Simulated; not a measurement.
Sg, 106 electrons, occupied as [Rn] 5f14 6d4 7s2 (the NIST ground configuration). Method: scalar-relativistic Kohn-Sham, PBE, spin-polarised, spherical densities, point nucleus; open shells are filled with parallel spins first (spin-orbit coupling, left out, can overturn this in heavy ions); hard spherical wall at 12 bohr; computed with a radial shooting solver on a logarithmic mesh with Libxc functionals.

Unscreened Slater integrals over Kohn-Sham orbitals (eV). They are taken over the spin-up orbitals. Empty in this configuration: 7p.

\begin{tabular}{lr}
integral & value \\ \hline
F0(6d,6d) & 10.671 \\
F2(6d,6d) & 5.4563 \\
F4(6d,6d) & 3.5633 \\
F0(6d,7s) & 9.1878 \\
G2(6d,7s) & 3.6551 \\
F0(6d,5f) & 13.771 \\
F2(6d,5f) & 3.7159 \\
F4(6d,5f) & 1.8013 \\
G1(6d,5f) & 1.4936 \\
G3(6d,5f) & 1.2208 \\
G5(6d,5f) & 0.94908 \\
F0(6d,6p) & 12.905 \\
F2(6d,6p) & 5.8093 \\
G1(6d,6p) & 6.1995 \\
G3(6d,6p) & 3.8576 \\
F0(6d,7p) & 6.4049 \\
F2(6d,7p) & 2.2163 \\
G1(6d,7p) & 1.4979 \\
G3(6d,7p) & 1.0442 \\
F0(7s,7s) & 8.3726 \\
F0(7s,5f) & 10.733 \\
G3(7s,5f) & 0.45874 \\
F0(7s,6p) & 10.290 \\
G1(7s,6p) & 1.1306 \\
F0(7s,7p) & 6.1781 \\
G1(7s,7p) & 2.8727 \\
F0(5f,5f) & 28.498 \\
F2(5f,5f) & 14.318 \\
F4(5f,5f) & 9.4456 \\
F6(5f,5f) & 6.9772 \\
F0(5f,6p) & 20.737 \\
F2(5f,6p) & 8.5371 \\
G2(5f,6p) & 4.7149 \\
G4(5f,6p) & 3.6103 \\
F0(5f,7p) & 6.8719 \\
F2(5f,7p) & 0.74017 \\
G2(5f,7p) & 0.16700 \\
G4(5f,7p) & 0.14801 \\
F0(6p,6p) & 17.784 \\
F2(6p,6p) & 9.7191 \\
F0(6p,7p) & 6.7255 \\
F2(6p,7p) & 1.2610 \\
G0(6p,7p) & 0.19151 \\
G2(6p,7p) & 0.26147 \\
F0(7p,7p) & 5.2195 \\
F2(7p,7p) & 2.7705 \\
\end{tabular}

Derived for the open shells (J is the average intra-shell exchange parameter used in DFT+U). 6d: Racah B = F2/49 - 5 F4/441 = 0.07095 eV, C = 35 F4/441 = 0.2828 eV, C/B = 3.99, F4/F2 = 0.653, J = (F2 + F4)/14 = 0.6443 eV.

Run time: the calculation behind this needed 0.56 s (wall time) on one thread (processor not recorded).
